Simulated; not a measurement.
Relaxation of tert-butanol (intended: SMILES CC(C)(C)O; torsions set: C1-C2-C3-H9 = 0 deg, C1-C2-C4-H12 = 180 deg). Method: PBE-D3(BJ)/def2-TZVP, restricted as run.

Input:
```yaml
crystal:
  periodic: [false, false, false]
  atoms:
    - { symbol: C, position_ang: [-0.1646, -1.3685, -0.4274] }
    - { symbol: C, position_ang: [-0.1059, 0.0128, 0.2374] }
    - { symbol: C, position_ang: [-0.6169, 1.0819, -0.7363] }
    - { symbol: C, position_ang: [1.3233, 0.3303, 0.6767] }
    - { symbol: O, position_ang: [-0.8888, 0.017, 1.4216] }
    - { symbol: H, position_ang: [0.4745, -1.3942, -1.3057] }
    - { symbol: H, position_ang: [0.169, -2.1305, 0.2729] }
    - { symbol: H, position_ang: [-1.1833, -1.6023, -0.7334] }
    - { symbol: H, position_ang: [-0.9052, 0.619, -1.6776] }
    - { symbol: H, position_ang: [-1.4778, 1.5958, -0.3184] }
    - { symbol: H, position_ang: [0.1611, 1.8182, -0.9379] }
    - { symbol: H, position_ang: [1.3691, 1.3074, 1.1479] }
    - { symbol: H, position_ang: [1.9822, 0.3152, -0.1872] }
    - { symbol: H, position_ang: [1.6663, -0.4239, 1.38] }
    - { symbol: H, position_ang: [-1.8028, -0.1778, 1.1873] }
basis:
  gaussian: { orbitals: def2-TZVP }
hamiltonian:
  xc: pbe
  dispersion: d3bj
magnetization:
  spin_polarized: false
relax:
  f_tol: 0.004
  max_steps: 150
  escape_saddle: false
```

Output:

```
[...]
these checks for a lower state are left out or cut short: starts, cluster_reference, orbital_swaps, neighbouring_geometries, increment
integrals: 0.13 GiB planned
1311 factors; their error is unknown
mean field: 1.03 GiB planned
mean field -6352.50094477 eV, -233.4501038404 hartree, gradient 2.4e-5 eV, S^2 0.000000; 0 other end points of the search recorded, 0 dependent functions left out
the calculation of the forces begins
reference -6352.50098880 eV, -233.4501054585 hartree; 21, 21 occupied and 194, 194 virtual orbitals, 1311 factors
relax step   7: F+E_penalty+E_count = -6352.79930212 eV  Δ(F+E_penalty+E_count) = -1.386e-2 eV  max|allowed force component| = 9.521e-2 eV/Å  Δτ_max = 0.0989 Å  (30 SCF iters, accepted)
these checks for a lower state are left out or cut short: starts, cluster_reference, orbital_swaps, neighbouring_geometries, increment
integrals: 0.13 GiB planned
1311 factors; their error is unknown
mean field: 1.03 GiB planned
mean field evaluation 64: about -6352.5670 eV, gradient 4.1e-2 eV
mean field -6352.51765090 eV, -233.4507177795 hartree, gradient 2.4e-5 eV, S^2 0.000000; 0 other end points of the search recorded, 0 dependent functions left out
the calculation of the forces begins
reference -6352.51769491 eV, -233.4507193968 hartree; 21, 21 occupied and 194, 194 virtual orbitals, 1311 factors
relax step   8: F+E_penalty+E_count = -6352.81616536 eV  Δ(F+E_penalty+E_count) = -1.686e-2 eV  max|allowed force component| = 1.714e-1 eV/Å  Δτ_max = 0.0983 Å  (30 SCF iters, accepted)
these checks for a lower state are left out or cut short: starts, cluster_reference, orbital_swaps, neighbouring_geometries, increment
integrals: 0.13 GiB planned
1311 factors; their error is unknown
mean field: 1.04 GiB planned
mean field -6352.54398140 eV, -233.4516854076 hartree, gradient 2.4e-5 eV, S^2 0.000000; 0 other end points of the search recorded, 0 dependent functions left out
the calculation of the forces begins
reference -6352.54402552 eV, -233.4516870289 hartree; 21, 21 occupied and 194, 194 virtual orbitals, 1311 factors
relax step   9: F+E_penalty+E_count = -6352.84272812 eV  Δ(F+E_penalty+E_count) = -2.656e-2 eV  max|allowed force component| = 3.649e-1 eV/Å  Δτ_max = 0.1481 Å  (30 SCF iters, accepted)
these checks for a lower state are left out or cut short: starts, cluster_reference, orbital_swaps, neighbouring_geometries, increment
integrals: 0.13 GiB planned
1311 factors; their error is unknown
mean field: 1.03 GiB planned
mean field -6352.59465675 eV, -233.4535476922 hartree, gradient 2.5e-5 eV, S^2 0.000000; 0 other end points of the search recorded, 0 dependent functions left out
the calculation of the forces begins
reference -6352.59470104 eV, -233.4535493200 hartree; 21, 21 occupied and 194, 194 virtual orbitals, 1311 factors
relax step  10: F+E_penalty+E_count = -6352.89405246 eV  Δ(F+E_penalty+E_count) = -5.132e-2 eV  max|allowed force component| = 1.297e-1 eV/Å  Δτ_max = 0.2000 Å  (30 SCF iters, accepted)
these checks for a lower state are left out or cut short: starts, cluster_reference, orbital_swaps, neighbouring_geometries, increment
integrals: 0.13 GiB planned
1311 factors; their error is unknown
mean field: 1.03 GiB planned
mean field -6352.61442600 eV, -233.4542741986 hartree, gradient 2.6e-5 eV, S^2 0.000000; 0 other end points of the search recorded, 0 dependent functions left out
the calculation of the forces begins
reference -6352.61447057 eV, -233.4542758367 hartree; 21, 21 occupied and 194, 194 virtual orbitals, 1311 factors
relax step  11: F+E_penalty+E_count = -6352.91325562 eV  Δ(F+E_penalty+E_count) = -1.920e-2 eV  max|allowed force component| = 2.858e-1 eV/Å  Δτ_max = 0.2000 Å  (30 SCF iters, accepted)
these checks for a lower state are left out or cut short: starts, cluster_reference, orbital_swaps, neighbouring_geometries, increment
integrals: 0.13 GiB planned
1311 factors; their error is unknown
mean field: 1.03 GiB planned
mean field evaluation 96: about -6352.6251 eV, gradient 2.5e-5 eV
mean field -6352.62510665 eV, -233.4546667054 hartree, gradient 2.7e-5 eV, S^2 0.000000; 0 other end points of the search recorded, 0 dependent functions left out
the calculation of the forces begins
reference -6352.62515110 eV, -233.4546683388 hartree; 21, 21 occupied and 194, 194 virtual orbitals, 1311 factors
relax step  12: F+E_penalty+E_count = -6352.92478290 eV  Δ(F+E_penalty+E_count) = -1.153e-2 eV  max|allowed force component| = 3.474e-2 eV/Å  Δτ_max = 0.0813 Å  (31 SCF iters, accepted)
these checks for a lower state are left out or cut short: starts, cluster_reference, orbital_swaps, neighbouring_geometries, increment
integrals: 0.13 GiB planned
1311 factors; their error is unknown
mean field: 1.03 GiB planned
mean field -6352.62578128 eV, -233.4546914975 hartree, gradient 2.6e-5 eV, S^2 0.000000; 0 other end points of the search recorded, 0 dependent functions left out
the calculation of the forces begins
reference -6352.62582575 eV, -233.4546931320 hartree; 21, 21 occupied and 194, 194 virtual orbitals, 1311 factors
relax step  13: F+E_penalty+E_count = -6352.92542949 eV  Δ(F+E_penalty+E_count) = -6.466e-4 eV  max|allowed force component| = 2.439e-2 eV/Å  Δτ_max = 0.0280 Å  (32 SCF iters, accepted)
these checks for a lower state are left out or cut short: starts, cluster_reference, orbital_swaps, neighbouring_geometries, increment
integrals: 0.13 GiB planned
1311 factors; their error is unknown
mean field: 1.04 GiB planned
mean field -6352.62588913 eV, -233.4546954609 hartree, gradient 2.6e-5 eV, S^2 0.000000; 0 other end points of the search recorded, 0 dependent functions left out
the calculation of the forces begins
reference -6352.62593362 eV, -233.4546970959 hartree; 21, 21 occupied and 194, 194 virtual orbitals, 1311 factors
relax step  14: F+E_penalty+E_count = -6352.92554415 eV  Δ(F+E_penalty+E_count) = -1.147e-4 eV  max|allowed force component| = 8.437e-3 eV/Å  Δτ_max = 0.0138 Å  (32 SCF iters, accepted)
these checks for a lower state are left out or cut short: starts, cluster_reference, orbital_swaps, neighbouring_geometries, increment
integrals: 0.13 GiB planned
1311 factors; their error is unknown
mean field: 1.03 GiB planned
mean field -6352.62589197 eV, -233.4546955655 hartree, gradient 2.6e-5 eV, S^2 0.000000; 0 other end points of the search recorded, 0 dependent functions left out
the calculation of the forces begins
reference -6352.62593646 eV, -233.4546972004 hartree; 21, 21 occupied and 194, 194 virtual orbitals, 1311 factors
relax step  15: F+E_penalty+E_count = -6352.92555592 eV  Δ(F+E_penalty+E_count) = -1.177e-5 eV  max|allowed force component| = 3.041e-3 eV/Å  Δτ_max = 0.0030 Å  (33 SCF iters, accepted)
integrals: 0.13 GiB planned
1311 factors; their error is unknown
mean field: 1.03 GiB planned
mean field evaluation 128: about -6351.3762 eV, gradient 2.5e1 eV
mean field -6352.62589197 eV, -233.4546955655 hartree, gradient 2.6e-5 eV, S^2 0.000000; 1 other end points of the search recorded, 0 dependent functions left out
the calculation of the forces begins
reference -6352.62593646 eV, -233.4546972004 hartree; 21, 21 occupied and 194, 194 virtual orbitals, 1311 factors
Total energy: -6352.92560040 eV, -233.4657096472 hartree
Atom 0 at    -0.061395    -1.366225    -0.482730 Å, force    -0.002127     0.001222    -0.000909 eV/Å
Atom 1 at    -0.110664    -0.002275     0.213368 Å, force     0.003041     0.001332    -0.001554 eV/Å
Atom 2 at    -0.620148     1.079629    -0.744538 Å, force     0.000672    -0.002988     0.002166 eV/Å
Atom 3 at     1.257904     0.370536     0.776792 Å, force     0.000196     0.000444     0.001859 eV/Å
Atom 4 at    -0.979196    -0.077275     1.367586 Å, force    -0.001711    -0.000172    -0.000513 eV/Å
Atom 5 at     0.628699    -1.353541    -1.339444 Å, force    -0.000004    -0.000132     0.000254 eV/Å
Atom 6 at     0.270356    -2.140484     0.222811 Å, force     0.000183     0.000602     0.000408 eV/Å
Atom 7 at    -1.057674    -1.645869    -0.860696 Å, force    -0.000760    -0.001134    -0.000831 eV/Å
Atom 8 at    -1.621369     0.821891    -1.124852 Å, force    -0.001909    -0.000101    -0.001222 eV/Å
Atom 9 at    -0.685864     2.045664    -0.225146 Å, force     0.000182    -0.000257     0.000548 eV/Å
Atom 10 at     0.047123     1.192522    -1.611910 Å, force     0.000225     0.000079     0.000072 eV/Å
Atom 11 at     1.202133     1.333049     1.303751 Å, force     0.000008     0.000494     0.000558 eV/Å
Atom 12 at     2.000151     0.453243    -0.029056 Å, force     0.002173     0.000246    -0.001592 eV/Å
Atom 13 at     1.596016    -0.394419     1.489369 Å, force     0.000812     0.000105     0.000290 eV/Å
Atom 14 at    -1.865873    -0.316046     1.044594 Å, force    -0.000980     0.000259     0.000466 eV/Å
Dipole moment:    -0.064323    -0.047548    -0.302336 e Å
```

Vibrations at the relaxed geometry, end of the output:

```
Atom 8 at    -1.621369     0.821891    -1.124852 Å, force    -0.001955     0.000087    -0.001201 eV/Å
Atom 9 at    -0.685864     2.045664    -0.225146 Å, force     0.000087    -0.000244     0.000567 eV/Å
Atom 10 at     0.047123     1.192522    -1.611910 Å, force     0.000224     0.000062     0.000065 eV/Å
Atom 11 at     1.202133     1.333049     1.303751 Å, force     0.000070     0.000577     0.000460 eV/Å
Atom 12 at     2.000151     0.453243    -0.029056 Å, force     0.002652     0.000509    -0.001292 eV/Å
Atom 13 at     1.596016    -0.394419     1.489369 Å, force     0.000842    -0.000056     0.000199 eV/Å
Atom 14 at    -1.865873    -0.316046     1.044595 Å, force    -0.001185     0.000286     0.000690 eV/Å
Dipole moment:    -0.064320    -0.047548    -0.302339 e Å
Vibrations: 197.87 245.89 262.72 281.07 328.69 330.35 401.32 445.03 450.85 738.10 882.37 890.59 901.64 923.42 994.14 1008.85 1123.55 1185.68 1218.50 1320.34 1339.07 1348.97 1368.87 1417.72 1425.51 1430.58 1443.95 1453.41 1461.51 2959.20 2963.89 2980.10 3026.31 3032.99 3049.22 3051.05 3056.52 3059.73 3677.80 cm⁻¹, zero-point energy 3.575541 eV
```

Outcome: the intended bonds are there; minimum. Bonds are judged by distance (1.2 times the sum of covalent radii, 1.32 for bridging hydrogen, 1.5 where pieces are held stiffly; atoms across a flat four-ring of two O, N, S or halogen bridges, and doubly bridged s-block atoms, are not joined).
